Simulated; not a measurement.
Input:

```yaml
crystal:
  periodic: [false, false, false]
  atoms:
    - { symbol: Ga, position_ang: [-0.321933, -1.825187, 0.261244] }
    - { symbol: Si, position_ang: [0.987157, 1.498292, -0.371166] }
    - { symbol: H, position_ang: [-0.54416, -2.078135, -1.275028] }
    - { symbol: H, position_ang: [0.940523, -2.207549, 1.120025] }
    - { symbol: H, position_ang: [0.017275, 0.543108, 0.155692] }
    - { symbol: Se, position_ang: [-2.096089, -0.771263, 1.48872] }
    - { symbol: H, position_ang: [0.33491, 2.848188, -0.46631] }
    - { symbol: H, position_ang: [2.170647, 1.567562, 0.551725] }
    - { symbol: H, position_ang: [1.443348, 1.057086, -1.734757] }
    - { symbol: H, position_ang: [-2.93168, -0.632002, 0.269854] }
basis:
  gaussian: { orbitals: def2-SVP }
hamiltonian:
  xc: pbe
  dispersion: d4
relax:
  f_tol: 0.03
  max_steps: 50
output:
  orbitals: {}
```

Command:

```bash
$ dft run input.yaml --threads 2 --pin off --max-ram 3072MiB --backend cpu --events-out ev --progress --plain --runs-dir out
```

Hardware: 2 threads of Intel(R) Xeon(R) Platinum 8488C (Sapphire Rapids), with other jobs on the host.

Problem. Roughly how long does this run take, and how much memory?

Solution. 45 s, with a peak of 0.19 GiB, for 18 ionic steps.
